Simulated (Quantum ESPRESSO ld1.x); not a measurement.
ld1.x (Quantum ESPRESSO 7.5) input

```
 &input
    zed=92.0,
    iswitch=1,
    rel=2,
    dft='PBESOL',
    config='[Rn] 5f3',
    rel_dist='energy',
    verbosity='high',
    lsmall=.true.,
    prefix='ld1',
    max_out_wfc=37,
    file_charge='ld1.rho',
 /
```

It prints (banner and zero overlaps left out):

```
     Program LD1 v.7.5 starts

     --------------------------- All-electron run ----------------------------

     dirac relativistic calculation

     atomic number is 92.00
     dft =PBESOL   lsd =0 sic =0 latt =0  beta=0.20 tr2=1.0E-14
     Exchange-correlation= PBESOL
                           (   1   4  10   8   0   0   0)
     mesh =2141 r(mesh) =  99.30654 a.u. xmin = -8.00 dx = 0.00800
     1 Ry =  13.60569312 eV, c = 137.03599908

     n l j   nl                  e(Ry)          e(Ha)          e(eV)
     Spin orbit split results
     1 0 0.5 1S 1( 2.00)   -8512.650418929   -4256.325209465-115820.5092633
     2 0 0.5 2S 1( 2.00)   -1591.100361295    -795.550180647 -21648.0232437
     2 1 0.5 2P 1( 2.00)   -1533.995585484    -766.997792742 -20871.0731881
     2 1 1.5 2P 1( 4.00)   -1252.651581609    -626.325790804 -17043.1930094
     3 0 0.5 3S 1( 2.00)    -402.811204253    -201.405602127  -5480.5256316
     3 1 0.5 3P 1( 2.00)    -376.933871478    -188.466935739  -5128.4465830
     3 1 1.5 3P 1( 4.00)    -312.110935201    -156.055467600  -4246.4856047
     4 0 0.5 4S 1( 2.00)    -103.811561873     -51.905780937  -1412.4282535
     4 1 0.5 4P 1( 2.00)     -92.173067902     -46.086533951  -1254.0784761
     4 1 1.5 4P 1( 4.00)     -75.266765927     -37.633382964  -1024.0565196
     3 2 1.5 3D 1( 4.00)    -271.267287887    -135.633643943  -3690.7794733
     3 2 2.5 3D 1( 6.00)    -258.120173719    -129.060086859  -3511.9038725
     5 0 0.5 5S 1( 2.00)     -24.326597500     -12.163298750   -330.9802203
     5 1 0.5 5P 1( 2.00)     -19.814259380      -9.907129690   -269.5867326
     5 1 1.5 5P 1( 4.00)     -15.810319672      -7.905159836   -215.1103576
     4 2 1.5 4D 1( 4.00)     -56.770266057     -28.385133028   -772.3988185
     4 2 2.5 4D 1( 6.00)     -53.662776073     -26.831388036   -730.1192634
     6 0 0.5 6S 1( 2.00)      -5.150428989      -2.575214495    -70.0751563
     5 2 1.5 5D 1( 4.00)      -9.225805954      -4.612902977   -125.5234846
     5 2 2.5 5D 1( 6.00)      -8.633371243      -4.316685622   -117.4629998
     4 3 2.5 4F 1( 6.00)     -29.350714954     -14.675357477   -399.3368206
     4 3 3.5 4F 1( 8.00)     -28.541240501     -14.270620250   -388.3233596
     6 1 0.5 6P 1( 2.00)      -3.840227227      -1.920113614    -52.2489532
     6 1 1.5 6P 1( 4.00)      -3.166219938      -1.583109969    -43.0786168
     5 3 2.5 5F 1( 3.00)      -1.901524684      -0.950762342    -25.8715613
     5 3 3.5 5F 1( 0.00)      -1.837525934      -0.918762967    -25.0008140
     Averaged results
     1 0     1S 1( 2.00)   -8512.650418929   -4256.325209465-115820.5092633
     2 0     2S 1( 2.00)   -1591.100361295    -795.550180647 -21648.0232437
     2 1     2P 1( 6.00)   -1346.432916234    -673.216458117 -18319.1530690
     3 0     3S 1( 2.00)    -402.811204253    -201.405602127  -5480.5256316
     3 1     3P 1( 6.00)    -333.718580626    -166.859290313  -4540.4725974
     4 0     4S 1( 2.00)    -103.811561873     -51.905780937  -1412.4282535
     4 1     4P 1( 6.00)     -80.902199919     -40.451099959  -1100.7305051
     3 2     3D 1(10.00)    -263.379019386    -131.689509693  -3583.4541128
     5 0     5S 1( 2.00)     -24.326597500     -12.163298750   -330.9802203
     5 1     5P 1( 6.00)     -17.144966241      -8.572483121   -233.2691493
     4 2     4D 1(10.00)     -54.905772066     -27.452886033   -747.0310854
     6 0     6S 1( 2.00)      -5.150428989      -2.575214495    -70.0751563
     5 2     5D 1(10.00)      -8.870345128      -4.435172564   -120.6871937
     4 3     4F 1(14.00)     -28.888158124     -14.444079062   -393.0434143
     6 1     6P 1( 6.00)      -3.390889035      -1.695444517    -46.1353956
     5 3     5F 1( 3.00)      -1.864953970      -0.932476985    -25.3739914

     final scf error:  7.6E-15 reached in  34 iterations

     Etot =  -56149.340959 Ry,  -28074.670480 Ha, -763950.702150 eV

     Ekin =   68907.068749 Ry,   34453.534375 Ha,  937528.431408 eV
     Encl = -144911.762963 Ry,  -72455.881481 Ha,-1971624.976780 eV
     Eh   =   20797.638833 Ry,   10398.819416 Ha,  282966.291641 eV
     Exc  =    -942.285579 Ry,    -471.142789 Ha,  -12820.448419 eV
```

Run on one thread of a shared host, so times are rough (Intel(R) Xeon(R) Processor @ 2.60GHz): 0.74 s of CPU time, 2.4 s wall, 34 iterations on 2141 mesh points.
